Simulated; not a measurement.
Computed with frozen-core CCSD(T)/cc-pVTZ // B3LYP-D3(BJ)/def2-TZVP. The geometry is that of the parent before the electron was removed.

Input:
```yaml
crystal:
  periodic: [false, false, false]
  atoms:
    - { symbol: O, position_ang: [0.27334, -1.002942, 0.938953] }
    - { symbol: Si, position_ang: [1.154013, 0.378954, 0.778395] }
    - { symbol: Si, position_ang: [-0.36828, 1.621278, -0.304934] }
    - { symbol: Si, position_ang: [-0.893218, -0.714524, -0.298363] }
    - { symbol: H, position_ang: [2.358063, 0.325908, 1.654633] }
    - { symbol: H, position_ang: [0.297231, 2.075126, -1.565746] }
    - { symbol: H, position_ang: [-0.601198, -1.599777, -1.449123] }
    - { symbol: H, position_ang: [-2.21995, -1.084022, 0.246183] }
basis:
  gaussian: { orbitals: cc-pVTZ }
correlation:
  method: ccsd_t
total_charge: 1
magnetization:
  spin_polarized: true
  initial_magnetization: 1
```

Output:

```
WARN dft: RAYON_NUM_THREADS=2 ignored (pool sized by the plan → 2); use --threads N
Functional definition: HF
1100 factors; integrals over basis functions are off by at most 1.3e-3 eV
mean field evaluation 1: about -25673.5985 eV, gradient 4.3e1 eV
mean field evaluation 2: about -25673.6177 eV, gradient 4.3e1 eV
mean field evaluation 4: about -25681.7314 eV, gradient 4.2e0 eV
mean field evaluation 8: about -25681.9862 eV, gradient 1.3e-1 eV
mean field evaluation 16: about -25673.5986 eV, gradient 4.3e1 eV
mean field evaluation 32: about -25680.4853 eV, gradient 5.4e0 eV
mean field evaluation 64: about -25680.1182 eV, gradient 2.8e-4 eV
mean field evaluation 96: about -25677.6036 eV, gradient 6.0e0 eV
mean field evaluation 128: about -25678.0402 eV, gradient 7.4e0 eV
mean field evaluation 160: about -25680.0910 eV, gradient 1.5e-1 eV
mean field evaluation 192: about -25678.9386 eV, gradient 4.0e-4 eV
mean field -25681.98649884 eV, -943.7955959568 hartree, gradient 1.9e-6 eV, S^2 0.768327; 4 other end points of the search recorded, 0 dependent functions left out
determinant -25681.98649884 eV, -943.7955959568 hartree, with singles and doubles -25698.11656435 eV, -944.3883649308 hartree
determinant -25680.11818183 eV, -943.7269365729 hartree, with singles and doubles -25696.50216142 eV, -944.3290367175 hartree
determinant -25678.93857710 eV, -943.6835868988 hartree, with singles and doubles -25694.64388498 eV, -944.2607463179 hartree
16 core orbitals not correlated
reference -25681.98649884 eV, -943.7955959568 hartree; 11, 10 occupied and 161, 162 virtual orbitals, 1100 factors
second order -14.78952704 eV of doubles, -0.00000000 eV of singles
cycle   1  -15.89440856 eV  change    -1.1e0 eV  update   2.8e-2
cycle   2  -15.92644249 eV  change   -3.2e-2 eV  update   6.8e-3
cycle   3  -15.92529211 eV  change    1.2e-3 eV  update   3.6e-3
cycle   4  -15.92826207 eV  change   -3.0e-3 eV  update   2.1e-3
cycle   5  -15.92946182 eV  change   -1.2e-3 eV  update   1.5e-3
cycle   6  -15.93013711 eV  change   -6.8e-4 eV  update   8.8e-4
cycle   7  -15.93019994 eV  change   -6.3e-5 eV  update   5.2e-4
cycle   8  -15.93029745 eV  change   -9.8e-5 eV  update   3.1e-4
cycle   9  -15.93005916 eV  change    2.4e-4 eV  update   1.8e-4
cycle  10  -15.93002496 eV  change    3.4e-5 eV  update   9.1e-5
cycle  11  -15.93008636 eV  change   -6.1e-5 eV  update   4.6e-5
cycle  12  -15.93008157 eV  change    4.8e-6 eV  update   2.5e-5
perturbative correction -0.71774385 eV, -0.0263765999 hartree
Total energy: -25698.63432427 eV, -944.4073922568 hartree
```

Cost: very roughly 7 core-minutes.
